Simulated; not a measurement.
The gradient vanishes at this geometry of Al2H2O (point group Cs).

```xyz
5

Al     0.3354     0.3791    -0.0135
Al     2.6750    -1.1468    -0.1374
O     -0.9908    -0.7455     0.0412
H     -0.1135     1.9434     0.0219
H     -1.9061    -0.4301     0.0878
```
Charge 0, spin multiplicity 1.

Problem. Is this stationary point a minimum or a saddle point for PBE/def2-TZVP, restricted? Give the evidence from the Hessian.

Solution. Minimum. Harmonic wavenumbers (cm⁻¹): 60, 232, 274, 459, 530, 685, 776, 1731, 3754. Another start of this set ends 51.5 kcal/mol lower at this level ([Al][O][AlH2]; C2v).
